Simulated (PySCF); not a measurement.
PySCF input for C2H5ClFNSi, SMILES N[Si@H](Cl)/C=C/F, PBE/def2-TZVP. Geometry: TPSSh-D3(BJ)/def2-SVP. The structure was generated by enumeration; whether it is a known compound was not checked. One conformer was computed; it need not be the lowest.

```python
import numpy as np
from pyscf import gto, scf, dft, lo
from pyscf.data import radii
from pyscf.prop.polarizability import rks as pol

mol = gto.M(
    atom='''
    N    -2.07977873    0.57761470   -1.01629703
    Si   -0.75408083   -0.42909237   -0.59012397
    Cl   -0.75280339   -1.09835480    1.40867918
    C     0.81654067    0.52510234   -0.82658243
    C     1.74477797    0.66423682    0.12550454
    F     2.87302331    1.35714573   -0.05926735
    H    -3.00826985    0.17431070   -1.12295611
    H    -2.13768984    1.51997581   -0.63553215
    H    -0.85810200   -1.65523160   -1.41253485
    H     1.00886991    1.00595267   -1.79350531
    H     1.68331030    0.24066753    1.13267092
    ''',
    basis='def2-TZVP',
    charge=0,
    spin=0,
    max_memory=1600,
    verbose=4,
)
mf = dft.RKS(mol, xc='pbe').density_fit(auxbasis='def2-universal-jkfit')
mf.grids.level = 3
mf.conv_tol = 1e-10
mf.max_cycle = 100
mf.kernel()
mf.analyze()

# [left out here: the lines that compute and print the populations, bond orders and multipoles]
```

Log of the run:

```
PySCF version 2.14.0

[INPUT] verbose = 4
[INPUT] num. atoms = 11
[INPUT] num. electrons = 64
[INPUT] charge = 0
[INPUT] spin (= nelec alpha-beta = 2S) = 0
[INPUT] symmetry False subgroup None
[INPUT] Mole.unit = angstrom
[INPUT] Symbol           X                Y                Z      unit          X                Y                Z       unit  Magmom
[INPUT]  1 N     -2.079778730000   0.577614700000  -1.016297030000 AA   -3.930212199396   1.091533588523  -1.920523047909 Bohr   0.0
[INPUT]  2 Si    -0.754080830000  -0.429092370000  -0.590123970000 AA   -1.425006244485  -0.810867061441  -1.115172682841 Bohr   0.0
[INPUT]  3 Cl    -0.752803390000  -1.098354800000   1.408679180000 AA   -1.422592232744  -2.075589759601   2.662017847577 Bohr   0.0
[INPUT]  4 C      0.816540670000   0.525102340000  -0.826582430000 AA    1.543038235869   0.992299609968  -1.562014412077 Bohr   0.0
[INPUT]  5 C      1.744777970000   0.664236820000   0.125504540000 AA    3.297152511475   1.255225671652   0.237169207990 Bohr   0.0
[INPUT]  6 F      2.873023310000   1.357145730000  -0.059267350000 AA    5.429227205391   2.564633740823  -0.111999059629 Bohr   0.0
[INPUT]  7 H     -3.008269850000   0.174310700000  -1.122956110000 AA   -5.684806125286   0.329399483581  -2.122079497807 Bohr   0.0
[INPUT]  8 H     -2.137689840000   1.519975810000  -0.635532150000 AA   -4.039648336865   2.872337996864  -1.200981706856 Bohr   0.0
[INPUT]  9 H     -0.858102000000  -1.655231600000  -1.412534850000 AA   -1.621577766942  -3.127934396726  -2.669304007904 Bohr   0.0
[INPUT] 10 H      1.008869910000   1.005952670000  -1.793505310000 AA    1.906487825215   1.900975040575  -3.389233838853 Bohr   0.0
[INPUT] 11 H      1.683310300000   0.240667530000   1.132670920000 AA    3.180995449659   0.454795718776   2.140437828059 Bohr   0.0

nuclear repulsion = 347.083587514845
number of shells = 90
number of NR pGTOs = 350
number of NR cGTOs = 228
basis = def2-TZVP
ecp = {}


[settings echo left out]
[...]
MO #208 energy= 6.71400224917461   occ= 0
MO #209 energy= 6.7195648892875    occ= 0
MO #210 energy= 6.81871481435027   occ= 0
MO #211 energy= 6.85720708774414   occ= 0
MO #212 energy= 7.07365545745698   occ= 0
MO #213 energy= 7.20255493418813   occ= 0
MO #214 energy= 7.29448551193658   occ= 0
MO #215 energy= 8.15064208015249   occ= 0
MO #216 energy= 8.22934643062766   occ= 0
MO #217 energy= 8.57840425064449   occ= 0
MO #218 energy= 8.69013852927738   occ= 0
MO #219 energy= 8.80656156690967   occ= 0
MO #220 energy= 10.5729536394974   occ= 0
MO #221 energy= 10.5966416421561   occ= 0
MO #222 energy= 10.7843948110733   occ= 0
MO #223 energy= 11.5315791567604   occ= 0
MO #224 energy= 21.8238300036062   occ= 0
MO #225 energy= 22.3976209744311   occ= 0
MO #226 energy= 24.7580130945933   occ= 0
MO #227 energy= 31.3655041241298   occ= 0
MO #228 energy= 56.6675481531723   occ= 0
 ** Mulliken pop on meta-lowdin orthogonal AOs  **
 ** Mulliken pop  **
pop of  0 N 1s            1.99989
pop of  0 N 2s            1.34275
pop of  0 N 3s            0.00230
pop of  0 N 4s            0.00217
pop of  0 N 5s            0.00016
pop of  0 N 2px           1.32193
pop of  0 N 2py           1.29197
pop of  0 N 2pz           1.70396
pop of  0 N 3px           0.00195
pop of  0 N 3py           0.00271
pop of  0 N 3pz           0.02154
pop of  0 N 4px           0.00084
pop of  0 N 4py           0.00075
pop of  0 N 4pz           0.00100
pop of  0 N 3dxy          0.00130
pop of  0 N 3dyz          0.00164
pop of  0 N 3dz^2         0.00252
pop of  0 N 3dxz          0.00086
pop of  0 N 3dx2-y2       0.00043
pop of  0 N 4dxy          0.00017
pop of  0 N 4dyz          0.00010
pop of  0 N 4dz^2         0.00027
pop of  0 N 4dxz          0.00020
pop of  0 N 4dx2-y2       0.00025
pop of  0 N 4f-3          0.00071
pop of  0 N 4f-2          0.00013
pop of  0 N 4f-1          0.00023
pop of  0 N 4f+0          0.00043
pop of  0 N 4f+1          0.00035
pop of  0 N 4f+2          0.00018
pop of  0 N 4f+3          0.00008
pop of  1 Si 1s           1.99998
pop of  1 Si 2s           1.99958
pop of  1 Si 3s           0.98524
pop of  1 Si 4s           0.00535
pop of  1 Si 5s           0.00035
pop of  1 Si 2px          1.99980
pop of  1 Si 2py          1.99980
pop of  1 Si 2pz          1.99978
pop of  1 Si 3px          0.64471
pop of  1 Si 3py          0.75395
pop of  1 Si 3pz          0.64884
pop of  1 Si 4px          0.00750
pop of  1 Si 4py          0.00987
pop of  1 Si 4pz          0.01401
pop of  1 Si 5px          0.00161
pop of  1 Si 5py          0.00098
pop of  1 Si 5pz          0.00044
pop of  1 Si 6px          0.00021
pop of  1 Si 6py          0.00014
pop of  1 Si 6pz          0.00006
pop of  1 Si 3dxy         0.00864
pop of  1 Si 3dyz         0.01378
pop of  1 Si 3dz^2        0.01055
pop of  1 Si 3dxz         0.01149
pop of  1 Si 3dx2-y2      0.00873
pop of  1 Si 4dxy         0.00195
pop of  1 Si 4dyz         0.00298
pop of  1 Si 4dz^2        0.00220
pop of  1 Si 4dxz         0.00143
pop of  1 Si 4dx2-y2      0.00207
pop of  1 Si 4f-3         0.00069
pop of  1 Si 4f-2         0.00070
pop of  1 Si 4f-1         0.00105
pop of  1 Si 4f+0         0.00100
pop of  1 Si 4f+1         0.00051
pop of  1 Si 4f+2         0.00044
pop of  1 Si 4f+3         0.00021
pop of  2 Cl 1s           1.99999
pop of  2 Cl 2s           1.99964
pop of  2 Cl 3s           1.87734
pop of  2 Cl 4s           0.00190
pop of  2 Cl 5s           0.00023
pop of  2 Cl 2px          1.99989
pop of  2 Cl 2py          1.99989
pop of  2 Cl 2pz          1.99987
pop of  2 Cl 3px          1.92370
pop of  2 Cl 3py          1.89940
pop of  2 Cl 3pz          1.61028
pop of  2 Cl 4px          0.00125
pop of  2 Cl 4py          0.00145
pop of  2 Cl 4pz          0.00182
pop of  2 Cl 5px          0.00016
pop of  2 Cl 5py          0.00022
pop of  2 Cl 5pz          0.00072
pop of  2 Cl 6px          0.00014
pop of  2 Cl 6py          0.00015
pop of  2 Cl 6pz          0.00009
pop of  2 Cl 3dxy         0.00063
pop of  2 Cl 3dyz         0.00471
pop of  2 Cl 3dz^2        0.00818
pop of  2 Cl 3dxz         0.00286
pop of  2 Cl 3dx2-y2      0.00057
pop of  2 Cl 4dxy         0.00008
pop of  2 Cl 4dyz         0.00033
pop of  2 Cl 4dz^2        0.00058
pop of  2 Cl 4dxz         0.00030
pop of  2 Cl 4dx2-y2      0.00011
pop of  2 Cl 4f-3         0.00001
pop of  2 Cl 4f-2         0.00008
pop of  2 Cl 4f-1         0.00049
pop of  2 Cl 4f+0         0.00058
pop of  2 Cl 4f+1         0.00020
pop of  2 Cl 4f+2         0.00009
pop of  2 Cl 4f+3         0.00001
pop of  3 C 1s            1.99985
pop of  3 C 2s            1.06436
pop of  3 C 3s            0.00327
pop of  3 C 4s            0.00178
pop of  3 C 5s            0.00019
pop of  3 C 2px           1.14460
pop of  3 C 2py           1.10980
pop of  3 C 2pz           1.09489
pop of  3 C 3px           0.00430
pop of  3 C 3py           0.00383
pop of  3 C 3pz           0.00352
pop of  3 C 4px           0.00137
pop of  3 C 4py           0.00050
pop of  3 C 4pz           0.00080
pop of  3 C 3dxy          0.00184
pop of  3 C 3dyz          0.00105
pop of  3 C 3dz^2         0.00103
pop of  3 C 3dxz          0.00151
pop of  3 C 3dx2-y2       0.00086
pop of  3 C 4dxy          0.00042
pop of  3 C 4dyz          0.00037
pop of  3 C 4dz^2         0.00040
pop of  3 C 4dxz          0.00035
pop of  3 C 4dx2-y2       0.00040
pop of  3 C 4f-3          0.00065
pop of  3 C 4f-2          0.00027
pop of  3 C 4f-1          0.00052
pop of  3 C 4f+0          0.00023
pop of  3 C 4f+1          0.00063
pop of  3 C 4f+2          0.00048
pop of  3 C 4f+3          0.00033
pop of  4 C 1s            1.99986
pop of  4 C 2s            0.97626
pop of  4 C 3s            0.00667
pop of  4 C 4s            0.00056
pop of  4 C 5s            0.00012
pop of  4 C 2px           0.79444
pop of  4 C 2py           0.89979
pop of  4 C 2pz           1.09245
pop of  4 C 3px           0.00960
pop of  4 C 3py           0.00391
pop of  4 C 3pz           0.00690
pop of  4 C 4px           0.00085
pop of  4 C 4py           0.00043
pop of  4 C 4pz           0.00070
pop of  4 C 3dxy          0.00196
pop of  4 C 3dyz          0.00151
pop of  4 C 3dz^2         0.00132
pop of  4 C 3dxz          0.00334
pop of  4 C 3dx2-y2       0.00318
pop of  4 C 4dxy          0.00027
pop of  4 C 4dyz          0.00012
pop of  4 C 4dz^2         0.00047
pop of  4 C 4dxz          0.00010
pop of  4 C 4dx2-y2       0.00018
pop of  4 C 4f-3          0.00046
pop of  4 C 4f-2          0.00029
pop of  4 C 4f-1          0.00052
pop of  4 C 4f+0          0.00032
pop of  4 C 4f+1          0.00045
pop of  4 C 4f+2          0.00042
pop of  4 C 4f+3          0.00040
pop of  5 F 1s            1.99995
pop of  5 F 2s            1.82820
pop of  5 F 3s            0.00441
pop of  5 F 4s            0.00064
pop of  5 F 5s            0.00002
pop of  5 F 2px           1.64349
pop of  5 F 2py           1.79298
pop of  5 F 2pz           1.94439
pop of  5 F 3px           0.00169
pop of  5 F 3py           0.00167
pop of  5 F 3pz           0.00375
pop of  5 F 4px           0.00010
pop of  5 F 4py           0.00012
pop of  5 F 4pz           0.00009
pop of  5 F 3dxy          0.00280
pop of  5 F 3dyz          0.00038
pop of  5 F 3dz^2         0.00105
pop of  5 F 3dxz          0.00100
pop of  5 F 3dx2-y2       0.00176
pop of  5 F 4dxy          0.00032
pop of  5 F 4dyz          0.00004
pop of  5 F 4dz^2         0.00012
pop of  5 F 4dxz          0.00010
pop of  5 F 4dx2-y2       0.00017
pop of  5 F 4f-3          0.00013
pop of  5 F 4f-2          0.00004
pop of  5 F 4f-1          0.00003
pop of  5 F 4f+0          0.00003
pop of  5 F 4f+1          0.00006
pop of  5 F 4f+2          0.00001
pop of  5 F 4f+3          0.00006
pop of  6 H 1s            0.74525
pop of  6 H 2s            0.00517
pop of  6 H 3s            0.00400
pop of  6 H 2px           0.00053
pop of  6 H 2py           0.00027
pop of  6 H 2pz           0.00145
pop of  7 H 1s            0.74691
pop of  7 H 2s            0.00518
pop of  7 H 3s            0.00401
pop of  7 H 2px           0.00016
pop of  7 H 2py           0.00062
pop of  7 H 2pz           0.00146
pop of  8 H 1s            1.08992
pop of  8 H 2s            0.00401
pop of  8 H 3s            0.00116
pop of  8 H 2px           0.00018
pop of  8 H 2py           0.00299
pop of  8 H 2pz           0.00129
pop of  9 H 1s            0.84324
pop of  9 H 2s            0.00527
pop of  9 H 3s            0.00276
pop of  9 H 2px           0.00011
pop of  9 H 2py           0.00027
pop of  9 H 2pz           0.00051
pop of  10 H 1s           0.85788
pop of  10 H 2s           0.00630
pop of  10 H 3s           0.00346
pop of  10 H 2px          0.00033
pop of  10 H 2py          0.00033
pop of  10 H 2pz          0.00086
 [note: PySCF takes these on meta-Lowdin orbitals]
 ** Mulliken atomic charges  **
charge of    0N =     -0.70376
charge of    1Si =      0.85939
charge of    2Cl =     -0.33793
charge of    3C =     -0.44439
charge of    4C =      0.19214
charge of    5F =     -0.22959
charge of    6H =      0.24333
charge of    7H =      0.24167
charge of    8H =     -0.09954
charge of    9H =      0.14784
charge of   10H =      0.13084
Dipole moment(X, Y, Z, Debye): -1.46500,  0.88821, -0.79205
Mulliken charges [-0.5618  0.4483 -0.2598 -0.2627  0.091  -0.1442  0.2352  0.2348 -0.024
  0.1273  0.1159] spin [0. 0. 0. 0. 0. 0. 0. 0. 0. 0. 0.]
lowdin charges [-0.2359 -0.1194  0.1752 -0.2988 -0.2988  0.1978  0.1624  0.1632 -0.0249
  0.1532  0.1259] spin [0. 0. 0. 0. 0. 0. 0. 0. 0. 0. 0.]
meta_lowdin charges [-0.7038  0.8594 -0.3379 -0.4444  0.1921 -0.2296  0.2433  0.2417 -0.0995
  0.1478  0.1308] spin [0. 0. 0. 0. 0. 0. 0. 0. 0. 0. 0.]
IAO charges [-0.8289  1.0226 -0.3578 -0.5295  0.1755 -0.2411  0.2762  0.2743 -0.1291
  0.1784  0.1593] spin [0. 0. 0. 0. 0. 0. 0. 0. 0. 0. 0.]
bond order N1-Si2: Mayer 1.237, Wiberg (Lowdin) 1.582
bond order Si2-Cl3: Mayer 1.102, Wiberg (Lowdin) 1.705
bond order Si2-C4: Mayer 1.012, Wiberg (Lowdin) 1.123
bond order Si2-C5: Mayer 0.101, Wiberg (Lowdin) 0.284
bond order C4-C5: Mayer 1.830, Wiberg (Lowdin) 2.099
bond order C4-F6: Mayer 0.015, Wiberg (Lowdin) 0.191
bond order C5-F6: Mayer 1.098, Wiberg (Lowdin) 1.795
bond order N1-H7: Mayer 0.915, Wiberg (Lowdin) 0.947
bond order Si2-H7: Mayer 0.022, Wiberg (Lowdin) 0.100
bond order N1-H8: Mayer 0.911, Wiberg (Lowdin) 0.945
bond order Si2-H8: Mayer 0.026, Wiberg (Lowdin) 0.101
bond order Si2-H9: Mayer 0.925, Wiberg (Lowdin) 0.894
bond order C4-H10: Mayer 0.918, Wiberg (Lowdin) 0.820
bond order C5-H10: Mayer 0.007, Wiberg (Lowdin) 0.123
bond order C4-H11: Mayer -0.020, Wiberg (Lowdin) 0.107
bond order C5-H11: Mayer 0.954, Wiberg (Lowdin) 0.864
dipole / D [-1.465   0.8882 -0.7921] traceless quadrupole (Buckingham) / D A [[ 3.7571 -4.5917  3.5994]
 [-4.5917 -1.5557  1.7733]
 [ 3.5994  1.7733 -2.2014]]
ESP charges [-0.8736  0.3723 -0.2065 -0.2723  0.0191 -0.1173  0.3792  0.3764 -0.0263
  0.1914  0.1575]
Isotropic polarizability 70.356192506
Polarizability anisotropy 15.7337589117
 [note: both in bohr^3. This anisotropy is formed from the diagonal elements alone (xx 79.17, yy 61.02, zz 70.88), so it depends on the molecule's orientation; the true anisotropy also includes the off-diagonal elements (xy 7.77, xz 7.45, yz -5.38) and is considerably larger]
```

Self-consistency was reached.

Cost: around 100 core-seconds (rough).
